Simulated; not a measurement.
Reactions of C2H9BOSSi, SMILES `CCB(S)O[SiH3]`.

Computed with an electronic-structure code on PBE0-D4/def2-TZVP structures; ΔE is electronic, products minus reactants. CCSD(T)/CBS adds triple-zeta CCSD(T) − MP2 to the extrapolated MP2 energy (def2 sets, frozen cores). This one scheme is used for every species. Double bonds are as drawn, so ΔE can hold a change between cis and trans. Functionals use def2-TZVPP. def2 core potentials past Kr. For In, Ti outer-core shells are correlated without core-valence functions, which leaves a few kJ/mol of doubt a bond. Scalar relativity is left out up to krypton. Each species was taken in one conformer, which may not be the lowest.

```json
{"reaction": "`CCB(S)O[SiH3]` + `BCC#C` → `BC([SiH3])C#C` + `CCB(O)S`", "PBE0-D4 (kJ/mol)": "60", "r2SCAN-D4 (kJ/mol)": "65", "CCSD(T)/CBS(def2) (kJ/mol)": "70"}
{"reaction": "`CCB(S)O[SiH3]` + `FB(S)Cl` → `FB(S)O[SiH3]` + `CCB(S)Cl`", "PBE0-D4 (kJ/mol)": "-13", "r2SCAN-D4 (kJ/mol)": "-12", "CCSD(T)/CBS(def2) (kJ/mol)": "-15"}
{"reaction": "`CCB(S)O[SiH3]` + `[SiH3]P` → `[SiH3]P[SiH3]` + `CCB(O)S`", "PBE0-D4 (kJ/mol)": "43", "r2SCAN-D4 (kJ/mol)": "51", "CCSD(T)/CBS(def2) (kJ/mol)": "57"}
{"reaction": "`CCB(S)O[SiH3]` + `CC#CS` → `CC#CS[SiH3]` + `CCB(O)S`", "PBE0-D4 (kJ/mol)": "16", "r2SCAN-D4 (kJ/mol)": "22", "CCSD(T)/CBS(def2) (kJ/mol)": "27"}
{"reaction": "`CCB(S)O[SiH3]` + `BNC=C` → `BN([SiH3])C=C` + `CCB(O)S`", "PBE0-D4 (kJ/mol)": "53", "r2SCAN-D4 (kJ/mol)": "57", "CCSD(T)/CBS(def2) (kJ/mol)": "53"}
{"reaction": "`CCB(S)O[SiH3]` + `[F][InH][SH]` → `CCBS` + `[F][In]([SH])[O][SiH3]`", "PBE0-D4 (kJ/mol)": "99", "r2SCAN-D4 (kJ/mol)": "96", "CCSD(T)/CBS(def2) (kJ/mol)": "84"}
{"reaction": "`CCB(S)O[SiH3]` + `[OH][Ti]([SH])([Cl])[Cl]` → `C[S][Ti]([OH])([Cl])[Cl]` + `CB(S)O[SiH3]`", "PBE0-D4 (kJ/mol)": "-2", "r2SCAN-D4 (kJ/mol)": "-3", "CCSD(T)/CBS(def2) (kJ/mol)": "-2"}
{"reaction": "`CCB(S)O[SiH3]` + `O[Si]O[SiH3]` → `CCB(O)S` + `[SiH3]O[Si]O[SiH3]`", "PBE0-D4 (kJ/mol)": "-8", "r2SCAN-D4 (kJ/mol)": "-10", "CCSD(T)/CBS(def2) (kJ/mol)": "-8"}
{"reaction": "`CCB(S)O[SiH3]` + `C/C=C/CCl` → `[SiH3]OB(S)Cl` + `C/C=C/CCC`", "PBE0-D4 (kJ/mol)": "-101", "r2SCAN-D4 (kJ/mol)": "-101", "CCSD(T)/CBS(def2) (kJ/mol)": "-101"}
{"reaction": "`CCB(S)O[SiH3]` + `O[SiH2]N[SiH](O)F` → `CN([SiH2]O)[SiH](O)F` + `CB(S)O[SiH3]`", "PBE0-D4 (kJ/mol)": "34", "r2SCAN-D4 (kJ/mol)": "33", "CCSD(T)/CBS(def2) (kJ/mol)": "37"}
```

Largest T1 diagnostic: 0.026, for `[OH][Ti]([SH])([Cl])[Cl]`, so its coupled-cluster energy is less sure.

Wall times of runs on species here (5 to 18 atoms): PBE0-D4/def2-TZVPP single point (26 runs), 1.1 to 14 s each on 2 to 4 threads, plus one NVIDIA H100 GPU for 6 of the runs; r2SCAN-D4/def2-TZVPP single point (26 runs), 1.5 to 13 s each on 2 to 4 threads, plus one NVIDIA H100 GPU for 6 of the runs; CCSD(T)/def2-TZVPP single point (26 runs), 2.9 s to 7.3 min each on 2 to 4 threads, plus one NVIDIA H100 GPU for 9 of the runs; PBE0-D4/def2-TZVP vibrational analysis (19 runs), 40 s to 4.4 min each on 2 to 4 threads, plus one NVIDIA H100 GPU for one of the runs. They ran on various AMD EPYC, Arm Neoverse and Intel Xeon processors (where recorded). Some hosts and some GPUs were shared, so the times are rough. The program was a development build.
